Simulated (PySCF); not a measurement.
Screening by computed properties: pick the candidate that meets the target.

All species are isolated and taken at one optimised geometry, non-relativistic unless stated. Electronic properties by PySCF.

The conformers computed, where there is a choice (atom-mapped SMILES and torsion angles):
- `[CH3:1][CH2:2]/[CH:3]=[C:4]1/[CH2:5][Si@@H:6]([F:7])[C@@H:8]1[Cl:9]`: C1–C2–C3–C4 -107°
- `[CH:1]#[C:2][C@H:3]([F:4])[CH2:5][C:6]#[C:7][SiH2:8][C:9]#[N:10]`: C2–C3–C5–C6 -64°
- `[CH3:1]/[CH:2]=[C:3]1\[SiH2:4][C@@H:5]([CH2:6][Cl:7])[C@H:8]1[F:9]`: Si4–C5–C6–Cl7 -67°
- `[N:1]#[C:2][SiH2:3]/[CH:4]=[C:5]1[CH:6]=[CH:7][C:8]\1=[CH:9]/[F:10]`: C2–Si3–C4–C5 -11°

Question: Wanted: HOMO–LUMO gap above 6.5 eV (PBE0/pcSseg-1) and dipole moment above 2.8 D (PBE0/pcSseg-1), at GFN2-xTB geometries. Which candidate meets both?
A. `CC/C=C1/C[Si@@H](F)[C@@H]1Cl`
B. `C#C[C@H](F)CC#C[SiH2]C#N`
C. `C/C=C1\[SiH2][C@@H](CCl)[C@H]1F`
D. `N#C[SiH2]/C=C1C=CC\1=C/F`

Answer: B. Computed values:
```csv
species,HOMO–LUMO gap,dipole moment
N#C[SiH2]/C=C1C=CC\1=C/F,5.49 eV,2.98 D
CC/C=C1/C[Si@@H](F)[C@@H]1Cl,6.32 eV,1.79 D
C/C=C1\[SiH2][C@@H](CCl)[C@H]1F,6.74 eV,2.62 D
C#C[C@H](F)CC#C[SiH2]C#N,7.55 eV,3.78 D
```

Time and hardware: 4 timed runs behind this (PBE0/pcSseg-1 NMR shielding; inputs of 16 to 19 atoms) needed 51 s to 1.7 min of wall time each, on one thread of Arm Neoverse N1 or Arm Neoverse V1. The hosts were shared with other jobs.
